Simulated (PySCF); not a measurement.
How a change of structure moves an absorption spectrum

Theory: TDDFT B3LYP/def2-SVPD, vertical, gas phase, core orbitals frozen in the response in PySCF 2.14.0, density-fitted response routines. Geometries: PBE0-D3(BJ)/def2-SVP; one conformer of each isolated species. Triplets are in the Tamm–Dancoff approximation. Atoms past krypton carry core potentials; spin–orbit coupling is left out.

Parent: GeH2MeCl, `[CH3][GeH2][Cl]`, with lowest singlet excitation energy 6.70 eV, HOMO energy -8.31 eV, S1–T1 gap 0.40 eV, mean static polarisability 59.0 au, lowest triplet energy 6.30 eV. Its spectrum: 185 nm (f 0.017); 184 nm (f 0.020); 165 nm (f 0.018); 164 nm (f 0.001); 158 nm (f 0.005).

Shifts from the parent:

| change | SMILES | Δ S1 (eV) | Δ HOMO (eV) | Δ S1−T1 (eV) | Δ α (au) | Δ T1 (eV) |
| --- | --- | --- | --- | --- | --- | --- |
| one ligand: Cl to NMeEt | [H][Ge]([H])([CH3])[N](C)CC | -1.49 | +2.52 | -0.33 | +32.7 | -1.16 |
| one ligand: Cl to tBu | [H][Ge]([H])([CH3])[C](C)(C)C | -0.03 | +1.01 | -0.30 | +36.9 | +0.27 |
| one ligand: Cl to NHiPr | [H][Ge]([H])([CH3])[NH]C(C)C | -1.15 | +2.09 | -0.22 | +31.9 | -0.93 |
| one ligand: Cl to NCO | [H][Ge]([H])([CH3])[N]=C=O | +0.31 | +0.29 | +0.06 | +5.8 | +0.25 |
| one ligand: Cl to OiPr | [H][Ge]([H])([CH3])[O]C(C)C | -0.17 | +1.01 | -0.11 | +27.9 | -0.06 |
| one ligand: Cl to Ph | [H][Ge]([H])([CH3])[c]1ccccc1 | -1.42 | +1.26 | +0.79 | +54.4 | -2.21 |
| one ligand: Cl to OEt | [H][Ge]([H])([CH3])[O]CC | -0.21 | +0.98 | -0.12 | +16.2 | -0.09 |
| one ligand: Cl to I | [H][Ge]([H])([CH3])[I] | -1.73 | +1.16 | +0.01 | +23.0 | -1.74 |

Task: Predict the same shifts for this change: one ligand: Cl to OMe (`[H][Ge]([H])([CH3])[O]C`).

Result: Δ lowest singlet excitation energy -0.22 eV, Δ HOMO energy +0.91 eV, Δ S1–T1 gap -0.09 eV, Δ mean static polarisability +3.3 au, Δ lowest triplet energy -0.13 eV. Spectrum: 6.49 eV (f 0.000); 6.81 eV (f 0.026); 7.09 eV (f 0.022); 7.37 eV (f 0.037); 7.67 eV (f 0.027). S1 falls most with one ligand: Cl to I (-1.73 eV), and it rises most with one ligand: Cl to NCO (+0.31 eV). S1 is simply the lowest singlet of each species and needn't be the same kind of state throughout. Over these 9 changes the shifts of S1 and of the HOMO–LUMO gap correlate with r = 0.99.

Lowest levels of each derivative:
- `[H][Ge]([H])([CH3])[N](C)CC`: 5.21 eV (f 0.020); 5.50 eV (f 0.009); 5.75 eV (f 0.027)
- `[H][Ge]([H])([CH3])[C](C)(C)C`: 6.68 eV (f 0.037); 7.07 eV (f 0.014); 7.60 eV (f 0.047)
- `[H][Ge]([H])([CH3])[NH]C(C)C`: 5.56 eV (f 0.008); 5.80 eV (f 0.011); 6.04 eV (f 0.013)
- `[H][Ge]([H])([CH3])[N]=C=O`: 7.01 eV (f 0.003); 7.02 eV (f 0.010); 7.11 eV (f 0.001)
- `[H][Ge]([H])([CH3])[O]C(C)C`: 6.54 eV (f 0.005); 6.74 eV (f 0.014); 7.03 eV (f 0.009)
- `[H][Ge]([H])([CH3])[O]C`: 6.49 eV (f 0.000); 6.81 eV (f 0.026); 7.09 eV (f 0.022)
- `[H][Ge]([H])([CH3])[c]1ccccc1`: 5.28 eV (f 0.000); 5.87 eV (f 0.085); 6.40 eV (f 0.009)
- `[H][Ge]([H])([CH3])[O]CC`: 6.49 eV (f 0.000); 6.74 eV (f 0.016); 7.10 eV (f 0.025)
- `[H][Ge]([H])([CH3])[I]`: 4.98 eV (f 0.008); 4.99 eV (f 0.009); 6.35 eV (f 0.028)

Cost: 10 timed runs behind this (TDDFT B3LYP/def2-SVPD; inputs of 8 to 20 atoms) needed 29 s to 4.4 min of wall time each (median 2.3 min), on one thread of AMD EPYC or Intel Xeon at 2.5 GHz (where recorded). Some hosts were shared with other jobs.
